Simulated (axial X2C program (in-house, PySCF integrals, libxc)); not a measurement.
Results of a calculation; reference values are marked as such.
**RgC⁻: input and output of an EOM-EE-CCSD run**

Program: an axial X2C code built on PySCF integrals.

Input and command:
```json
{"zs": [111, 6], "q": -1, "bas": ["dyall-acv3z", "dyall-av3z"], "r0": 1.83, "eom": "ee", "thr": -2.0, "nmax": 88}
```
```bash
python soeom_b.py task.json out
```

Keys: zs atomic numbers; q charge; bas basis sets; r0 starting distance in Å; eom kind of EOM run; thr threshold in hartree for freezing inner shells (an s shell follows its p shell); nmax most natural virtual spinors.

Output at R = 1.768 Å (near the PBE0 minimum at charge -1 of the determinant lowest at the starting distance; the state shown can have its own minimum elsewhere), reference RgC⁻:

```
two-component X2C + atomic mean field  HF
basis functions 281  fitting functions 1282  grid points 5078
iter        total energy     max residual
   1     -46124.893632557     2.66e+00
   2     -46124.944413396     1.52e-02
   3     -46124.945322882     9.97e-03
   4     -46124.946497715     6.79e-03
   5     -46124.947334042     2.17e-03
   6     -46124.947481611     1.02e-03
   7     -46124.947609865     6.09e-04
   8     -46124.947647798     2.28e-04
   9     -46124.947655808     1.10e-04
  10     -46124.947657351     4.27e-05
  11     -46124.947657535     1.37e-05
  12     -46124.947657559     5.07e-06
  13     -46124.947657562     2.30e-06
  14     -46124.947657563     9.84e-07
converged
one-electron -62373.55618981  Coulomb 16807.83543916  exact exchange -698.21027783  xc functional 0.00000000  nuclear repulsion 199.33937923  atomic mean-field constant -60.35600831
correlated 16  virtual 334  natural virtual 88  E(MP2) -0.595003977  MP2 remainder -0.103425746
iter   CCSD correlation   residual
   1     -0.419736085   2.79e-01
   2     -0.445981113   1.27e-01
   3     -0.450715085   3.68e-02
   4     -0.451369652   1.82e-02
   5     -0.451702219   1.04e-02
   6     -0.451835820   5.73e-03
   7     -0.451849339   3.37e-03
   8     -0.451864332   1.79e-03
   9     -0.451918570   9.06e-04
  10     -0.451896569   4.17e-04
  11     -0.451903671   1.96e-04
  12     -0.451902579   9.02e-05
  13     -0.451900457   4.17e-05
  14     -0.451900657   2.16e-05
  15     -0.451900264   1.05e-05
  16     -0.451900114   5.73e-06
  17     -0.451900115   3.53e-06
(T) -0.020987397  T1 0.0433  D1 0.0922  max T2 0.044
EOM-EE-CCSD roots
2*Omega      energy/Eh   energy/eV  one-particle weight
    0       0.07009947      1.9075      0.950
    0       0.07805117      2.1239      0.944
    0       0.08359058      2.2746      0.946
    0       0.08448442      2.2989      0.944
    0       0.08509293      2.3155      0.945
    2       0.04886619      1.3297      0.948
    2       0.07621863      2.0740      0.947
    2       0.08365836      2.2765      0.946
    2       0.08515977      2.3173      0.945
    4       0.05894576      1.6040      0.945
    4       0.08573826      2.3331      0.944
    4       0.14130962      3.8452      0.941
    6       0.15759139      4.2883      0.933
```
T1 in the output is the amplitude norm over the root of the electron number; divide by √2 for the Lee–Taylor value.

Reference electrons by ω block (each with its −ω partner): 1/2: 32, 3/2: 17, 5/2: 8, 7/2: 2. Root energies count from the CCSD energy of the reference. The reference has large amplitudes (orbital relaxation or multireference character). For an anion, roots above electron detachment are held by the basis set. All roots sought are printed; those with a small one-particle weight need a further excitation, are placed far too high, and may in truth lie low or lowest. Inner shells are frozen, and levels at this size can be off by some tenths of an eV.

The calculation behind this (2 atoms in its input) needed 1.8 min of wall time on one thread of Arm Neoverse N1. The host was shared with other jobs.
